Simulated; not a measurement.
Computed with an electronic-structure code on PBE0-D4/def2-TZVP structures; ΔE is electronic, products minus reactants. CBS: MP2 limit from def2 TZ/QZ plus the TZ coupled-cluster correction, frozen cores. This one scheme is used for every species. Functionals use def2-TZVPP. B3LYP here is the variant with VWN-RPA as its local correlation; programs differ in this. def2 core potentials past Kr. For Nb outer-core shells are correlated without core-valence functions, which leaves a few kJ/mol of doubt a bond. Each species was taken in one conformer, which may not be the lowest.

`[NH]=[Nb]([NH2])([OH])[F]` + CH₄ → `[CH3][Nb](=[NH])([NH2])[F]` + H₂O  (formal exchange of groups at the Nb–O bond)

```
             level  ΔE (eV)
       LDA (SPW92)     1.60
           BLYP-D4     1.66
          B3LYP-D4     1.64
        r2SCAN0-D4     1.61
             B3LYP     1.67
           LC-ωPBE     1.66
SCS-MP2/def2-TZVPP     1.58
CCSD(T)/def2-TZVPP     1.54
```

**Question.** What does CCSD(T)/CBS give? (Best estimate.)

**Answer.** The calculation gave: +1.50 eV. The listed levels differ from it by 0.10, 0.16, 0.14, 0.11, 0.17, 0.16, 0.08, 0.04 eV.

Largest T1 diagnostic among the species: 0.020, so the coupled-cluster value is less sure than usual.

In def2-TZVPP, CCSD(T) changes the Hartree–Fock value by −0.17 eV (the triples alone add −0.01 eV) and MP2 changes it by −0.16 eV. Leaving LDA and LC-ωPBE aside and taking each functional with its dispersion term where it has one, the values, not all of them listed here, spread over 0.13 eV, from HSE06-D4 to CAM-B3LYP-D4. The D4 term adds −0.03 eV with B3LYP and −0.02 eV with PBE0; it sums over pairs of atoms, weighted by their polarisabilities, and B3LYP, whose exchange is more repulsive, gets the larger term.

CCSD(T)/CBS has its own doubt, a few kJ/mol and more with outer-core shells, so smaller differences from it don't rank the levels.

Wall-clock times of runs on species here (3 to 11 atoms): BLYP-D4/def2-TZVPP single point (4 runs), 0.2 to 2.6 s each; PBE0-D4/def2-TZVPP single point (4 runs), 0.2 to 3.4 s each; B3LYP-D4/def2-TZVPP single point (4 runs), 0.25 to 5.5 s each; r2SCAN0-D4/def2-TZVPP single point (4 runs), 0.4 to 6 s each; PBE0-D4/def2-TZVP vibrational analysis (4 runs), 0.8 s to 2.8 min each; CCSD(T)/def2-TZVPP single point (4 runs), 0.3 s to 6.6 min each. They ran on 2 to 4 threads of Arm Neoverse V1 (where recorded). Some hosts were shared, so the times are rough. The program was a development build.
